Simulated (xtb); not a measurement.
C$_{2}$H$_{6}$ClGe, charge +1, singlet, from a rough starting geometry (a state made from the parent by changing its charge); GFN2-xTB (xtb).

Input for xtb:
```
$ xtb mol.xyz --gfn 2 --chrg 1 --opt vtight --json

# file mol.xyz
10

C     -1.76592414    -0.52348339     0.01940247
Ge    -0.07262911     0.54278438    -0.03315738
C      1.85157883    -0.06325470    -0.00518713
Cl    -0.38582567     2.64531985    -0.27559769
H     -2.12170139    -0.50616411     1.02901738
H     -1.56353974    -1.57371161    -0.20592397
H     -2.45689760    -0.10948701    -0.70542337
H      2.41151996     0.50878371    -0.81976097
H      2.22864241     0.23125771     0.97174572
H      1.88741072    -1.14378279    -0.11660562
```

The log (banner, timings and long lists left out):

```
   ID    Z sym.   atoms
    1    6 C      1, 3
    2   32 Ge     2
    3   17 Cl     4
    4    1 H      5-10

           -------------------------------------------------
          |                Calculation Setup                |
           -------------------------------------------------

           -------------------------------------------------
          |                 G F N 2 - x T B                 |
           -------------------------------------------------

          ...................................................
          :                      SETUP                      :
          :.................................................:
          :  # basis functions                  34          :
          :  # atomic orbitals                  32          :
          :  # shells                           16          :
          :  # electrons                        24          :
          :  max. iterations                   250          :
          :  Hamiltonian                  GFN2-xTB          :
          :  restarted?                      false          :
          :  GBSA solvation                  false          :
          :  PC potential                    false          :
          :  electronic temp.          300.0000000     K    :
          :  accuracy                    1.0000000          :
          :  -> integral cutoff          0.2500000E+02      :
          :  -> integral neglect         0.1000000E-07      :
          :  -> SCF convergence          0.1000000E-05 Eh   :
          :  -> wf. convergence          0.1000000E-03 e    :
          :  Broyden damping             0.4000000          :
          :  net charge                          1          :
          :  unpaired electrons                  0          :
          ...................................................

 iter      E             dE          RMSdq      gap      omega  full diag
   1    -12.9510447 -0.129510E+02  0.223E+01    2.00       0.0  T
   2    -12.4786669  0.472378E+00  0.966E+00    5.95       1.0  T
   3    -12.8911670 -0.412500E+00  0.183E+01    2.30       1.0  T
   4    -13.3483350 -0.457168E+00  0.998E+00    3.03       1.0  T
   5    -13.5222957 -0.173961E+00  0.101E+00    4.04       1.0  T
   6    -13.5202727  0.202300E-02  0.910E-01    4.30       1.0  T
   7    -13.5213837 -0.111098E-02  0.701E-01    4.27       1.0  T
   8    -13.5240167 -0.263303E-02  0.248E-01    4.12       1.0  T
[...]
 * total energy  :   -13.4170348 Eh     change       -0.1022347E-04 Eh
 * total energy  :   -13.4170274 Eh     change        0.7448663E-05 Eh
 * total energy  :   -13.4170448 Eh     change       -0.1740879E-04 Eh
 * total energy  :   -13.4170477 Eh     change       -0.2913300E-05 Eh
 * total energy  :   -13.4170501 Eh     change       -0.2395437E-05 Eh
 * total energy  :   -13.4170518 Eh     change       -0.1664854E-05 Eh
 * total energy  :   -13.4170533 Eh     change       -0.1571700E-05 Eh
 * total energy  :   -13.4170538 Eh     change       -0.4763438E-06 Eh
 * total energy  :   -13.4170545 Eh     change       -0.6392237E-06 Eh
 * total energy  :   -13.4170544 Eh     change        0.5238023E-07 Eh
 * total energy  :   -13.4170546 Eh     change       -0.2142048E-06 Eh
 * total energy  :   -13.4170546 Eh     change       -0.3122394E-07 Eh
   *** GEOMETRY OPTIMIZATION CONVERGED AFTER 47 ITERATIONS ***
         :: total energy             -13.417054648407 Eh    ::
[...]
     6   1 H        0.924     0.146     1.422     1.865
     7   1 H        0.924     0.150     1.395     1.847
     8   1 H        0.924     0.150     1.395     1.847
     9   1 H        0.924     0.146     1.422     1.865
    10   1 H        0.924     0.145     1.423     1.865

 Mol. C6AA /au·bohr⁶  :       1685.341452
 Mol. C8AA /au·bohr⁸  :      77851.869233
 Mol. α(0) /au        :         68.813484

Wiberg/Mayer (AO) data.
largest (>0.10) Wiberg bond orders for each atom

 ---------------------------------------------------------------------------
     #   Z sym  total        # sym  WBO       # sym  WBO       # sym  WBO
 ---------------------------------------------------------------------------
     1   6 C    3.972 --     5 H    0.920     7 H    0.920     6 H    0.916
                             2 Ge   0.910     3 C    0.182     4 Cl   0.116
     2  32 Ge   3.567 --     4 Cl   1.428     1 C    0.910     3 C    0.910
     3   6 C    3.972 --    10 H    0.921     8 H    0.920     9 H    0.916
                             2 Ge   0.910     1 C    0.182     4 Cl   0.116
     4  17 Cl   1.679 --     2 Ge   1.428     1 C    0.116     3 C    0.116
     5   1 H    0.979 --     1 C    0.920
     6   1 H    0.979 --     1 C    0.916
     7   1 H    0.978 --     1 C    0.920
     8   1 H    0.978 --     3 C    0.920
     9   1 H    0.979 --     3 C    0.916
    10   1 H    0.979 --     3 C    0.921
 ---------------------------------------------------------------------------

Topologies differ in total number of bonds
Writing topology from bond orders to xtbtopo.mol

molecular dipole:
                 x           y           z       tot (Debye)
 q only:       -0.024       0.191      -0.074
   full:       -0.079       0.586      -0.172       1.564
molecular quadrupole (traceless):
                xx          xy          yy          xz          yz          zz
 q only:        7.881       1.408      -2.105       0.058      -0.926      -5.776
  q+dip:        5.777       0.606       1.526       0.293      -2.311      -7.303
   full:        3.807       0.532       0.152       0.167      -1.077      -3.959

optimized geometry written to: xtbopt.xyz

           -------------------------------------------------
          | TOTAL ENERGY              -13.417054648407 Eh   |
          | GRADIENT NORM               0.000065411228 Eh/α |
          | HOMO-LUMO GAP               4.536070233247 eV   |
           -------------------------------------------------
```
